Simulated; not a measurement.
Basis-set extrapolation for C7H7NO2 (`Cc1cccc([N+](=O)[O-])c1`) (PBE0-D4/def2-TZVP geometry, frozen core, the Gaussian-basis code of the program). Multiplicity 1, RHF reference.

```
                      def2-TZVPP   def2-QZVPP
                 HF  -473.394658  -473.415084
    MP2 correlation    -1.791525    -1.913124
CCSD(T) correlation    -1.898679      not run
```

Energies in hartree. Use E(X) = E(∞) + A·exp(−7.88·√X) for Hartree–Fock and E(X) = E(∞) + B·X^(−2.97) for correlation, with X = 3 and 4, and add CCSD(T) minus MP2 of the smaller set to the MP2 limit.

Q: What is the CCSD(T) energy at the basis-set limit?

A: HF limit: -473.415084 + (-0.020426) × 0.13774 = -473.41790. MP2 limit: -1.913124 + (-0.121599) × 0.74074 = -2.00320. Higher-order term: -1.898679 − (-1.791525) = -0.10715. Total: -475.52825 hartree, 616.8 kJ/mol below CCSD(T)/def2-TZVPP.

Wall times of runs on this molecule (17 atoms): PBE0-D4/def2-QZVPP single point, 3.5 s; CCSD(T)/def2-TZVPP single point, 35 s. They ran on one NVIDIA H100 GPU, with 2 threads of AMD EPYC 7R13. The hosts and some GPUs were shared, and the program was a development build.
